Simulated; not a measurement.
Relaxation of H8OSi3 (drawn as O[SiH]([SiH3])[SiH3]). Method: PBE0/def2-TZVP, restricted.

Input:
```yaml
crystal:
  periodic: [false, false, false]
  atoms:
    - { symbol: O, position_ang: [-0.0024, 2.0885, 0.4425] }
    - { symbol: Si, position_ang: [-1.7373, -0.5322, -0.3455] }
    - { symbol: Si, position_ang: [1.7633, -0.6171, 0.6297] }
    - { symbol: Si, position_ang: [0.1885, 0.5968, -0.384] }
    - { symbol: H, position_ang: [-0.6439, 2.6007, -0.1115] }
    - { symbol: H, position_ang: [-2.1217, -0.788, 1.0504] }
    - { symbol: H, position_ang: [-2.7823, 0.2618, -1.0082] }
    - { symbol: H, position_ang: [-1.5651, -1.8111, -1.0501] }
    - { symbol: H, position_ang: [1.3598, -0.871, 2.0206] }
    - { symbol: H, position_ang: [3.0363, 0.1184, 0.6107] }
    - { symbol: H, position_ang: [1.9204, -1.8967, -0.0772] }
    - { symbol: H, position_ang: [0.5845, 0.8498, -1.7774] }
basis:
  gaussian: { orbitals: def2-TZVP }
hamiltonian:
  xc: pbe0
magnetization:
  spin_polarized: false
relax:
  f_tol: 0.004
  max_steps: 150
  escape_saddle: false
```

Output:

```
[...]
mean field -25800.40825118 eV, -948.1475150860 hartree, gradient 9.0e-6 eV, S^2 0.000000; 0 other end points of the search recorded, 0 dependent functions left out
the calculation of the forces begins
reference -25800.40829088 eV, -948.1475165448 hartree; 29, 29 occupied and 161, 161 virtual orbitals, 1307 factors
relax step   5: F+E_penalty+E_count = -25800.40825118 eV  Δ(F+E_penalty+E_count) = -1.018e-2 eV  max|allowed force component| = 1.846e-1 eV/Å  Δτ_max = 0.0460 Å  (30 SCF iters, accepted)
these checks for a lower state are left out or cut short: starts, cluster_reference, orbital_swaps, neighbouring_geometries, increment
integrals: 0.12 GiB planned
1307 factors; their error is unknown
mean field: 0.99 GiB planned
mean field -25800.41392501 eV, -948.1477235953 hartree, gradient 9.2e-6 eV, S^2 0.000000; 0 other end points of the search recorded, 0 dependent functions left out
the calculation of the forces begins
reference -25800.41396457 eV, -948.1477250492 hartree; 29, 29 occupied and 161, 161 virtual orbitals, 1307 factors
relax step   6: F+E_penalty+E_count = -25800.41392501 eV  Δ(F+E_penalty+E_count) = -5.674e-3 eV  max|allowed force component| = 3.419e-1 eV/Å  Δτ_max = 0.0889 Å  (30 SCF iters, accepted)
these checks for a lower state are left out or cut short: starts, cluster_reference, orbital_swaps, neighbouring_geometries, increment
integrals: 0.12 GiB planned
1307 factors; their error is unknown
mean field: 0.99 GiB planned
mean field -25800.41753330 eV, -948.1478561978 hartree, gradient 8.5e-6 eV, S^2 0.000000; 0 other end points of the search recorded, 0 dependent functions left out
the calculation of the forces begins
reference -25800.41757289 eV, -948.1478576526 hartree; 29, 29 occupied and 161, 161 virtual orbitals, 1307 factors
relax step   7: F+E_penalty+E_count = -25800.41753330 eV  Δ(F+E_penalty+E_count) = -3.608e-3 eV  max|allowed force component| = 2.850e-2 eV/Å  Δτ_max = 0.0221 Å  (30 SCF iters, accepted)
these checks for a lower state are left out or cut short: starts, cluster_reference, orbital_swaps, neighbouring_geometries, increment
integrals: 0.12 GiB planned
1307 factors; their error is unknown
mean field: 0.99 GiB planned
mean field evaluation 64: about -25800.4178 eV, gradient 2.5e-3 eV
mean field -25800.41775580 eV, -948.1478643743 hartree, gradient 8.4e-6 eV, S^2 0.000000; 0 other end points of the search recorded, 0 dependent functions left out
the calculation of the forces begins
reference -25800.41779538 eV, -948.1478658291 hartree; 29, 29 occupied and 161, 161 virtual orbitals, 1307 factors
relax step   8: F+E_penalty+E_count = -25800.41775580 eV  Δ(F+E_penalty+E_count) = -2.225e-4 eV  max|allowed force component| = 6.513e-3 eV/Å  Δτ_max = 0.0181 Å  (29 SCF iters, accepted)
these checks for a lower state are left out or cut short: starts, cluster_reference, orbital_swaps, neighbouring_geometries, increment
integrals: 0.12 GiB planned
1307 factors; their error is unknown
mean field: 0.99 GiB planned
mean field -25800.41785533 eV, -948.1478680319 hartree, gradient 8.4e-6 eV, S^2 0.000000; 0 other end points of the search recorded, 0 dependent functions left out
the calculation of the forces begins
reference -25800.41789492 eV, -948.1478694870 hartree; 29, 29 occupied and 161, 161 virtual orbitals, 1307 factors
relax step   9: F+E_penalty+E_count = -25800.41785533 eV  Δ(F+E_penalty+E_count) = -9.953e-5 eV  max|allowed force component| = 2.359e-2 eV/Å  Δτ_max = 0.0263 Å  (29 SCF iters, accepted)
these checks for a lower state are left out or cut short: starts, cluster_reference, orbital_swaps, neighbouring_geometries, increment
integrals: 0.12 GiB planned
1307 factors; their error is unknown
mean field: 1.00 GiB planned
mean field -25800.41785928 eV, -948.1478681772 hartree, gradient 8.4e-6 eV, S^2 0.000000; 0 other end points of the search recorded, 0 dependent functions left out
the calculation of the forces begins
reference -25800.41789891 eV, -948.1478696337 hartree; 29, 29 occupied and 161, 161 virtual orbitals, 1307 factors
relax step  10: F+E_penalty+E_count = -25800.41785928 eV  Δ(F+E_penalty+E_count) = -3.955e-6 eV  max|allowed force component| = 3.173e-2 eV/Å  Δτ_max = 0.0133 Å  (30 SCF iters, accepted)
these checks for a lower state are left out or cut short: starts, cluster_reference, orbital_swaps, neighbouring_geometries, increment
integrals: 0.12 GiB planned
1307 factors; their error is unknown
mean field: 0.99 GiB planned
mean field -25800.41793659 eV, -948.1478710182 hartree, gradient 8.4e-6 eV, S^2 0.000000; 0 other end points of the search recorded, 0 dependent functions left out
the calculation of the forces begins
reference -25800.41797622 eV, -948.1478724747 hartree; 29, 29 occupied and 161, 161 virtual orbitals, 1307 factors
relax step  11: F+E_penalty+E_count = -25800.41793659 eV  Δ(F+E_penalty+E_count) = -7.731e-5 eV  max|allowed force component| = 1.762e-3 eV/Å  Δτ_max = 0.0059 Å  (30 SCF iters, accepted)
these checks for a lower state are left out or cut short: starts, cluster_reference, orbital_swaps, neighbouring_geometries, increment
integrals: 0.12 GiB planned
1307 factors; their error is unknown
mean field: 0.99 GiB planned
mean field -25800.41794551 eV, -948.1478713460 hartree, gradient 2.1e-5 eV, S^2 0.000000; 0 other end points of the search recorded, 0 dependent functions left out
the calculation of the forces begins
reference -25800.41798515 eV, -948.1478728029 hartree; 29, 29 occupied and 161, 161 virtual orbitals, 1307 factors
relax step  12: F+E_penalty+E_count = -25800.41794551 eV  Δ(F+E_penalty+E_count) = -8.920e-6 eV  max|allowed force component| = 3.718e-3 eV/Å  Δτ_max = 0.0075 Å  (23 SCF iters, accepted)
these checks for a lower state are left out or cut short: starts, cluster_reference, orbital_swaps, neighbouring_geometries, increment
integrals: 0.12 GiB planned
1307 factors; their error is unknown
mean field: 1.00 GiB planned
mean field evaluation 96: about -25800.4179 eV, gradient 1.3e-4 eV
mean field -25800.41794634 eV, -948.1478713768 hartree, gradient 1.1e-5 eV, S^2 0.000000; 0 other end points of the search recorded, 0 dependent functions left out
the calculation of the forces begins
reference -25800.41798601 eV, -948.1478728343 hartree; 29, 29 occupied and 161, 161 virtual orbitals, 1307 factors
relax step  13: F+E_penalty+E_count = -25800.41794634 eV  Δ(F+E_penalty+E_count) = -8.384e-7 eV  max|allowed force component| = 4.567e-3 eV/Å  Δτ_max = 0.0061 Å  (23 SCF iters, accepted)
these checks for a lower state are left out or cut short: starts, cluster_reference, orbital_swaps, neighbouring_geometries, increment
integrals: 0.12 GiB planned
1307 factors; their error is unknown
mean field: 1.00 GiB planned
mean field -25800.41794998 eV, -948.1478715105 hartree, gradient 6.2e-6 eV, S^2 0.000000; 0 other end points of the search recorded, 0 dependent functions left out
the calculation of the forces begins
reference -25800.41798965 eV, -948.1478729681 hartree; 29, 29 occupied and 161, 161 virtual orbitals, 1307 factors
relax step  14: F+E_penalty+E_count = -25800.41794998 eV  Δ(F+E_penalty+E_count) = -3.639e-6 eV  max|allowed force component| = 2.854e-3 eV/Å  Δτ_max = 0.0010 Å  (21 SCF iters, accepted)
integrals: 0.12 GiB planned
1307 factors; their error is unknown
mean field: 1.00 GiB planned
mean field -25800.41794998 eV, -948.1478715105 hartree, gradient 6.4e-6 eV, S^2 0.000000; 1 other end points of the search recorded, 0 dependent functions left out
the calculation of the forces begins
reference -25800.41798965 eV, -948.1478729681 hartree; 29, 29 occupied and 161, 161 virtual orbitals, 1307 factors
Total energy: -25800.41798965 eV, -948.1478729681 hartree
Atom 0 at     0.068122     2.084613     0.349986 Å, force     0.002854    -0.001388     0.001590 eV/Å
Atom 1 at    -1.860021    -0.556689    -0.387382 Å, force     0.000053    -0.000556     0.000436 eV/Å
Atom 2 at     1.868415    -0.586092     0.689276 Å, force     0.000673    -0.000390     0.000475 eV/Å
Atom 3 at     0.181107     0.611332    -0.407576 Å, force    -0.002571     0.000303    -0.001247 eV/Å
Atom 4 at    -0.581192     2.704244     0.013518 Å, force    -0.002006     0.001179    -0.001031 eV/Å
Atom 5 at    -2.267163    -0.914971     0.998392 Å, force    -0.000040    -0.000305     0.000426 eV/Å
Atom 6 at    -2.942962     0.273983    -0.987777 Å, force     0.000551     0.000081    -0.000458 eV/Å
Atom 7 at    -1.732415    -1.807374    -1.185392 Å, force     0.000324     0.000490     0.000084 eV/Å
Atom 8 at     1.505279    -0.825848     2.111484 Å, force    -0.000047     0.000130     0.000068 eV/Å
Atom 9 at     3.165970     0.139393     0.637004 Å, force     0.000160    -0.000235    -0.000180 eV/Å
Atom 10 at     2.027999    -1.902689     0.012045 Å, force    -0.000685     0.000710    -0.000069 eV/Å
Atom 11 at     0.566962     0.779996    -1.843578 Å, force     0.000736    -0.000017    -0.000094 eV/Å
Dipole moment:    -0.160358     0.132509    -0.142260 e Å
```

Vibrations at the relaxed geometry, end of the output:

```
Atom 4 at    -0.581192     2.704245     0.013518 Å, force    -0.001995     0.001207    -0.000984 eV/Å
Atom 5 at    -2.267163    -0.914971     0.998392 Å, force    -0.000028    -0.000295     0.000435 eV/Å
Atom 6 at    -2.942962     0.273983    -0.987777 Å, force     0.000561     0.000089    -0.000465 eV/Å
Atom 7 at    -1.732415    -1.807374    -1.185392 Å, force     0.000330     0.000453     0.000099 eV/Å
Atom 8 at     1.505279    -0.825848     2.111484 Å, force    -0.000046     0.000119     0.000079 eV/Å
Atom 9 at     3.165970     0.139393     0.637004 Å, force     0.000155    -0.000234    -0.000183 eV/Å
Atom 10 at     2.027999    -1.902689     0.012045 Å, force    -0.000674     0.000708    -0.000060 eV/Å
Atom 11 at     0.566962     0.779996    -1.843578 Å, force     0.000733    -0.000018    -0.000094 eV/Å
Dipole moment:    -0.160357     0.132507    -0.142259 e Å
Vibrations: 87.01 90.63 98.39 163.42 167.42 211.20 368.03 414.15 425.49 516.59 521.34 552.80 716.98 788.36 822.54 862.06 881.47 912.28 931.42 934.60 936.83 946.98 2161.27 2201.32 2212.17 2216.25 2222.22 2224.58 2229.32 3911.76 cm⁻¹, zero-point energy 1.966941 eV
```

Outcome: the intended bonds are there; minimum. Another start of this set ends 90.5 kJ/mol lower at this level ([SiH3]O[SiH2][SiH3]; C1). Bonds are judged by distance (1.2 times the sum of covalent radii, 1.32 for bridging hydrogen, 1.5 where pieces are held stiffly; atoms across a flat four-ring of two O, N, S or halogen bridges, and doubly bridged s-block atoms, are not joined).
